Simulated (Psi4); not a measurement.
MP2, SCS-MP2 and SOS-MP2 from spin components

System: C$_{2}$H$_{6}$N, charge -1, singlet, geometry from GFN2-xTB (a gas-phase anion, which may not be bound at this level). Level: MP2/3-21G (Psi4 1.11). Sums are taken with unrounded values, so a last digit can differ.

The Psi4 input:
```
memory 2 GB

molecule mol {
-1 1
C     1.173794   -0.298885   -0.030648
C    -0.000619    0.690498   -0.119470
N    -1.281756   -0.073605    0.018756
H     2.131807    0.237138    0.010824
H     1.167587   -1.007128    0.848546
H     1.205745   -0.944680   -0.924685
H     0.048015    1.289231    0.846587
H    -1.253289   -0.753268    0.806942
H    -1.366625   -0.655738   -0.818802
}

set {
  basis 3-21g
  reference rhf
}

energy('mp2')
print_variables()
```

It gave an SCF energy of -132.779228 Eh, a same-spin correlation energy of -0.063276 Eh and an opposite-spin one of -0.231958 Eh.

Work out the MP2, SCS-MP2 (6/5 and 1/3) and SOS-MP2 (1.3 and 0) correlation and total energies.

MP2: -0.231958 + (-0.063276) = -0.295233 Eh, total -133.074462 Eh, as the program printed. SCS-MP2: 1.2 × (-0.231958) + (-0.063276)/3 = -0.299441 Eh, total -133.078670 Eh. SOS-MP2: 1.3 × (-0.231958) = -0.301545 Eh, total -133.080773 Eh. Opposite spins carry 79 % of the MP2 correlation; same-spin pairs are already kept apart by exchange.
